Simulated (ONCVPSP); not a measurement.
# Fr (Z = 87): variants of one ONCV potential

Base potential:

Fr, optimised norm-conserving Vanderbilt (ONCV), made with ONCVPSP 4.0.1 (BLYP, scalar-relativistic). Core [Xe] 4f14 5d10, reference 6s2 6p6 7s0.75 (charge +0.25). Waves: 6s+7s: rc 3.00 bohr, ncon 4, nbas 8, qcut 4.8 1/bohr, 2 projectors; 6p: rc 3.55 bohr, ncon 3, nbas 7, qcut 3.3 1/bohr, 2 projectors, debl 0.5 Ha; d scattering state at 0.32 Ha: rc 3.75 bohr, ncon 4, nbas 7, qcut 2.6 1/bohr, 2 projectors, debl 3.2 Ha; f scattering state at 0.19 Ha: rc 2.95 bohr, ncon 4, nbas 7, qcut 3.8 1/bohr, 2 projectors, debl 2 Ha. Local part: polynomial inside 2.80 bohr (lpopt 2, dvloc0 0 Ha). Core correction: Teter function, fcfact 1.75, rcfact 1.45.

In the d channel the program set the typed energies aside and used 0.050, 3.250 Ha.

All-electron outer shells of the reference configuration (BLYP, scalar-relativistic, ld1.x):

```csv
shell,level (eV),outermost node (bohr),outermost maximum (bohr)
6s,-29.46,0.88,1.58
6p,-13.17,1.01,1.93
7s,-3.05,2.12,4.41
```

Cutoffs, loose and tight: the cutoffs (Ha) at which the residual kinetic energy of the hardest occupied pseudo-wave falls to 1 and 0.1 mHa per electron. They do not see the model core or the augmentation charge, which bear on the density cutoff. Test errors are all-electron minus pseudo excitation energies from the reference, over the configurations 6s2 6p6 7s1; 6s2 6p6 7s0; 6s2 6p6 7s0.5; 6s1 6p6 7s1. A dash means not determined; rows that change the core or the reference have their own tests.

For the base: The cutoffs count occupied waves only; projector 2 of the f channel, the hardest unoccupied one, needs 30 Ha at the loose tolerance.

```tsv
change	outcome	cutoff, loose	cutoff, tight	bound ghosts	GHOST(+) flags above zero	largest test error (meV)
base	generated, projector energies reset by the program	6.5 Ha	8.0 Ha	none	d	-91
core correction Teter function, fcfact 1.75, rcfact 0.96	generated, projector energies reset by the program	6.5 Ha	8.0 Ha	none	d	-78
core correction Teter function, fcfact 1.75, rcfact 1.14	generated, projector energies reset by the program	6.5 Ha	8.0 Ha	none	d	-82
core correction Teter function, fcfact 1.75, rcfact 1.28	generated, projector energies reset by the program	6.5 Ha	8.0 Ha	none	d	-86
core correction Teter function, fcfact 1.75, rcfact 1.44	generated, projector energies reset by the program	6.5 Ha	8.0 Ha	none	d	-91
core correction Teter function, fcfact 1.75, rcfact 1.6	generated, projector energies reset by the program	6.5 Ha	8.0 Ha	none	d	-97
core correction Teter function, fcfact 1.75, rcfact 1.7	generated, projector energies reset by the program	6.5 Ha	8.0 Ha	none	d	-100
core correction Teter function, fcfact 1.75, rcfact 1.88	generated, projector energies reset by the program	6.5 Ha	8.0 Ha	none	d	-107
core correction Teter function, fcfact 1.75, rcfact 2.06	generated, projector energies reset by the program	6.5 Ha	8.0 Ha	none	d	-113
```

Reading the sweep of the rcfact (base included, trends over the rows without a ghost): The loose cutoff stays near 6.5 Ha. The median size of the test errors (rows with all tests solved) rises from 0.1 meV at 0.96 to 8.5 meV at 2.06.

Timing: 7 timed runs behind this needed 7.4 to 7.8 s of wall time each (median 7.5 s), on one thread (processor not recorded).
